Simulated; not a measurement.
Reactions of `Cl[SiH2]C#C[SiH2]Cl`.

Calculated with an electronic-structure code (gas phase, PBE0-D4/def2-TZVP geometries, no zero-point term in ΔE). CCSD(T)/CBS is the MP2 limit (def2-TZVPP, def2-QZVPP) plus CCSD(T) − MP2 in def2-TZVPP, frozen cores. This one scheme is used for every species. DFT in def2-TZVPP. For Ge, Se outer-core shells are correlated without core-valence functions, which leaves a few kJ/mol of doubt a bond. Scalar relativity is left out up to krypton. Each species was taken in one conformer, which may not be the lowest.

```json
{"reaction": "`Cl[SiH2]C#C[SiH2]Cl` + `C[O][GeH2][Cl]` → `Cl[SiH2][O][GeH2][Cl]` + `CC#C[SiH2]Cl`", "ωB97M-V (eV)": "-1.86"}
{"reaction": "`Cl[SiH2]C#C[SiH2]Cl` + `CB(N)F` → `NB(F)[SiH2]Cl` + `CC#C[SiH2]Cl`", "ωB97M-V (eV)": "0.73"}
{"reaction": "`Cl[SiH2]C#C[SiH2]Cl` + SiH₄ → `[SiH3]C#C[SiH2]Cl` + `[SiH3]Cl`", "ωB97M-V (eV)": "0.02"}
{"reaction": "`Cl[SiH2]C#C[SiH2]Cl` + `B[Se]C` → `B[Se][SiH2]Cl` + `CC#C[SiH2]Cl`", "ωB97M-V (eV)": "-0.55"}
{"reaction": "`Cl[SiH2]C#C[SiH2]Cl` + `N#CCOCF` → `F[SiH](Cl)C#C[SiH2]Cl` + `COCC#N`", "ωB97M-V (eV)": "-2.01"}
{"reaction": "`Cl[SiH2]C#C[SiH2]Cl` + `CN([SiH2]F)[SiH2]Cl` → `CN([SiH2]Cl)[SiH2]Cl` + `F[SiH2]C#C[SiH2]Cl`", "ωB97M-V (eV)": "0.04"}
{"reaction": "`Cl[SiH2]C#C[SiH2]Cl` + `CS[Si](F)(F)Cl` → `F[Si](F)(Cl)S[SiH2]Cl` + `CC#C[SiH2]Cl`", "ωB97M-V (eV)": "-0.73"}
```

**Question.** Give the CCSD(T)/CBS values in the same order. (An estimate is asked.)

**Answer.** The calculation gave: -1.82, 0.76, 0.02, -0.51, -2.08, 0.04, -0.67 eV.

Largest T1 diagnostic: 0.013, for `B[Se]C`.

Wall times of runs on species here (5 to 13 atoms): PBE0-D4/def2-TZVPP single point (19 runs), 0.45 to 8 s each on 2 to 4 threads, plus one NVIDIA H100 GPU for 4 of the runs; PBE0-D4/def2-TZVP vibrational analysis (11 runs), 9 s to 5.9 min each on 2 to 4 threads, plus one NVIDIA H100 GPU for one of the runs. They ran on various AMD EPYC, Arm Neoverse and Intel Xeon processors (where recorded). Some hosts and some GPUs were shared, so the times are rough. The program was a development build.
